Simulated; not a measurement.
# Two structures, one formula

The two ends of one reaction step of C$_{2}$H$_{8}$AlFS, closed shell (PBE0-D4/def2-TZVP).

A:

Al1  (0.463, 0.123, -0.155)
F2  (1.528, 1.398, 0.088)
C3  (-0.504, 0.130, -1.855)
C4  (0.835, -1.505, 0.863)
H5  (-0.457, 1.459, 2.338)
S6  (-1.343, 1.176, 1.368)
H7  (0.118, -0.289, -2.654)
H8  (-0.787, 1.138, -2.174)
H9  (-1.414, -0.477, -1.814)
H10  (-0.046, -2.148, 0.948)
H11  (1.197, -1.296, 1.874)
H12  (1.611, -2.099, 0.368)
H13  (-1.202, 2.389, 0.806)
(Å)

B:

Al1  (0.028, -0.012, 0.101)
F2  (1.270, 1.451, 0.525)
C3  (-0.522, 0.239, -1.750)
C4  (0.799, -1.616, 0.884)
H5  (0.485, 1.742, 1.145)
S6  (-1.208, 1.218, 1.650)
H7  (0.253, -0.098, -2.444)
H8  (-0.738, 1.286, -1.982)
H9  (-1.425, -0.337, -1.974)
H10  (0.090, -2.449, 0.855)
H11  (1.086, -1.469, 1.929)
H12  (1.693, -1.936, 0.339)
H13  (-1.811, 1.980, 0.722)
(Å)

Computed with an electronic-structure code (basis: def2-TZVPP); correlated methods freeze the cores. B3LYP uses VWN-RPA correlation.

(1) Which structure is lower at CCSD(T), and by how much? (To be estimated.)

The T1 diagnostic stays at or below 0.011.

Answers

(1) By the calculation: A, by 0.758 eV (electronic energy, against the other). By their contacts, A is C₂H₈AlFS ([CH3][Al]([CH3])([F])[SH2]) and B is C₂H₈AlFS ([CH3][Al]([CH3])([FH])[SH]).

All methods give the same order:

```csv
method,E(B) − E(A) (eV)
SPW92,0.334
PBE-D4,0.521
BLYP-D4,0.693
r2SCAN-D4,0.617
B97M-V,0.743
PBE0-D4,0.601
B3LYP-D4,0.740
r2SCAN0-D4,0.664
BHLYP-D4,0.844
CAM-B3LYP-D4,0.753
wB97X-V,0.733
wB97M-V,0.703
B2PLYP,0.749
PBE-QIDH,0.673
RPA on PBE,0.786
HF,1.094
MP2,0.703
CCSD,0.827
CCSD(T),0.758
```

Labels in which every atom is bracketed show which atoms are joined, not bond orders.

For scale, one of the runs: CCSD(T)/def2-TZVPP, 289 basis functions, launched by `dft run in.yaml --threads 8 --pin off --events-out ev --progress --plain --max-ram 19148MiB`. Time: 2.9 min of wall clock on 8 CPU threads of an Arm Neoverse V1; the host was shared. Peak host memory: 8.7 GiB.
